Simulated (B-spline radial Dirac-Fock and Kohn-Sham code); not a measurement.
Binding energies of Hs¹⁰⁷⁺

System: hassium as Hs¹⁰⁷⁺, 1s1 (predicted ground configuration); nuclear rms radius 5.9666 fm (A = 269).

Input file task.json (cfg lists n, l and occupation; rrms is the nuclear radius in fm):

```json
{"items": [{
  "Z": 108,
  "q": 107,
  "cfg": [[1, 0, 1]],
  "A": 269,
  "rrms": 5.9666,
  "do": ["binding"]
}]}
```

Run with: `python xray_run.py task.json out`

The computed values come from an atomic code on a B-spline grid: Dirac-Fock energy differences between relaxed states, corrected for Breit and QED terms. Correlation and solid-state effects are left out. Energies are counted from the vacuum level.

All terms are in eV, carry their sign (relaxation lowers the binding energy) and add up to the binding energy; ⟨r⟩ is the mean radius of the orbital in the initial state.

```
subshell  −ε (Koopmans)  relaxation  Breit      QED  binding energy  ⟨r⟩ (bohr)
      1s       195388.0        0.00   0.00  -479.08        194908.9       0.010
```

For the deepest level, K (1s), the Breit terms make up 0.000 % of the binding energy, QED -0.246 % and orbital relaxation 0.000 %.

Going to the tabulated ground configuration of the next ion removes an electron from K (1s), computed at 194908.9 eV. NIST lists 194911 ± 14 eV as the ionisation energy of this species (theoretical), +2.07 eV from the computed value, within the stated uncertainty.
